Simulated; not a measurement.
input.yaml

```yaml
crystal:
  lattice:
    - [6.92, 0.0, 0.0]
    - [-5.19, 8.989344, 0.0]
    - [0.0, 0.0, 5.53254]
  atoms:
    - { symbol: Tl, position: [0.0, 0.0, 0.0] }
    - { symbol: Tl, position: [0.1666667, 0.2222222, 0.5] }
    - { symbol: Tl, position: [0.0, 0.3333333, 0.0] }
    - { symbol: Tl, position: [0.1666667, 0.5555556, 0.5] }
    - { symbol: Tl, position: [0.0, 0.6666667, 0.0] }
    - { symbol: Tl, position: [0.1666667, 0.8888889, 0.5] }
    - { symbol: Tl, position: [0.5, 0.0, 0.0] }
    - { symbol: Tl, position: [0.6666667, 0.2222222, 0.5] }
    - { symbol: Tl, position: [0.5, 0.3333333, 0.0] }
    - { symbol: Tl, position: [0.6666667, 0.5555556, 0.5] }
    - { symbol: Tl, position: [0.5, 0.6666667, 0.0] }
    - { symbol: Tl, position: [0.6666667, 0.8888889, 0.5] }
    - { symbol: Tl, position: [0.8399293, 0.7778744, 0.2519981] }
basis:
  ecutwfc: 420.0
kpoints:
  mp_grid: { grid: [3, 2, 3] }
hamiltonian:
  xc: lda
scf:
  occupations: { method: fermi_dirac, width: 0.15 }
  lower_state_search: "off"
relax:
  f_tol: 0.03
  max_steps: 60
  adjacent_minimum: "off"
output:
  write_density: true
  write_potential: true
  elf: true
  volumetric_format: npy
```

Launched with:

```bash
$ dft run input.yaml --threads 4 --pin off --max-ram 10240MiB --backend cpu --events-out ev --progress --plain --runs-dir out
```

Hardware: 4 threads of Arm Neoverse V2, on a shared host.

Question: Roughly how long does this run take, and how much memory?

Answer: 110 s, with a peak of 1.1 GiB, for 16 ionic steps.
